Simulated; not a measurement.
Born–Oppenheimer molecular dynamics of ClGaHO (4 atoms, charge -1, multiplicity 1). It starts at the highest image of a converged band. Of that band: Neighbouring images differ by up to 1.5 eV, so the band resolves the path poorly. A vibrational analysis at the climbing image gives one clearly imaginary mode, 1271i cm⁻¹: a first-order saddle point.

The calculation used UKS PBE0-D4/def2-SVP.

```yaml
ensemble: NVE (velocity Verlet)
time_step: 0.5 fs
steps_asked: 200
starting_velocities_drawn_for: 300 K
seed: 11746
```

First frame:

```xyz
4
Properties=species:S:1:pos:R:3
O -1.387 0.296 -0.317
Ga 0.312 0.073 0.022
Cl 1.243 -1.860 0.856
H -0.168 1.490 -0.562
```

Problem. What does the run give?

Solution. The run went to its last step.

```
steps done                                               : 200
time covered                                             : 100 fs
mean temperature over the second half                    : 6359 K
spread of the potential energy over the second half      : 156.8 meV per atom
mean potential energy of the second half above the start : -392.9 meV per atom
```

The conserved energy wandered by up to 10.7 meV per atom (net -3.1 meV per atom), which is poor conservation. The system heated up, since it started high on the potential surface and ran downhill. A run of 0.1 ps of so small a system gives no equilibrium averages. The orbitals stay closed-shell, which can raise the energy where a bond breaks towards radicals; this wasn't checked here. Limits of this set-up: an anion without diffuse functions, the dipole of an ion depends on the origin.

Problem. What happens to the structure?

Solution. The step under study would form O1–H4 and break Ga2–H4. These pairs go: O1–H4 1.72 → 1.07 Å, Ga2–H4 1.61 → 2.05 Å. In the last frame they stand as after the step (other bonds may differ from the relaxed reactants and products). These pairs come and go: their bonding changes 20 times, last at 99 of 100 fs, so the outcome isn't settled. It ends as one piece, ClGaHO (total charge -1). Pairs count as bonded within 1.25 times the sum of covalent radii (0.12 Å more for H–H). The details hang on the random start.

Problem. How do temperature and energy run in time?

Solution. 
```
time (fs)  T (K)  potential energy less start (eV)  conserved less start (meV/atom)
      0.0    300                             0.000                             0.00
      5.0    256                             0.011                             0.02
     10.0    602                            -0.077                             0.13
     15.0   6452                            -1.592                            -0.48
     20.0   8100                            -2.022                            -1.32
     25.0   6592                            -1.627                            -0.03
     30.0   7932                            -1.986                            -3.26
     35.0   4131                            -0.988                             0.59
     40.0   7950                            -2.006                            -7.16
     45.0   2624                            -0.598                             0.74
     50.0   6881                            -1.719                            -4.53
     55.0   2121                            -0.468                             0.73
     60.0   2945                            -0.651                             8.13
     65.0   2222                            -0.494                             0.75
     70.0   8560                            -2.156                            -5.17
     75.0   6026                            -1.478                             0.61
     80.0  10811                            -2.745                            -6.86
     85.0   5214                            -1.268                             0.74
     90.0   9455                            -2.401                            -8.50
     95.0   6125                            -1.504                             0.53
    100.0   9113                            -2.291                            -3.10
```

The run took 5 min on 2 threads of Arm Neoverse V2, on a shared host, peak memory 0.19 GiB.
